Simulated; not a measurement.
Harmonic frequencies (cm⁻¹) at PBE0-D4/def2-TZVP from the program: 30, 118, 153, 186, 213, 309, 311, 452, 586, 684, 698, 714, 732, 803, 899, 938, 1056, 1249, 1305, 1468, 1569, 2150, 3055, 3119, 3586, 3689, 3884.

Each molecule was computed in one conformer, which needn't be the lowest.

(1) Which molecule is it?
A. `[NH2][GeH]([OH])[CH2]F`
B. `F[CH]1O[CH2][Al]1[F]`
C. `COB1OC=C1F`
D. `[OH][GeH2][NH]CF`

Answers

(1) A.

Wall times of runs on species here: PBE0-D4/def2-TZVP vibrational analysis (4 runs), 1.9 to 3.1 min each. They ran on 4 threads of Arm Neoverse V1 or Arm Neoverse V2 (where recorded). Some shared hosts; development build.
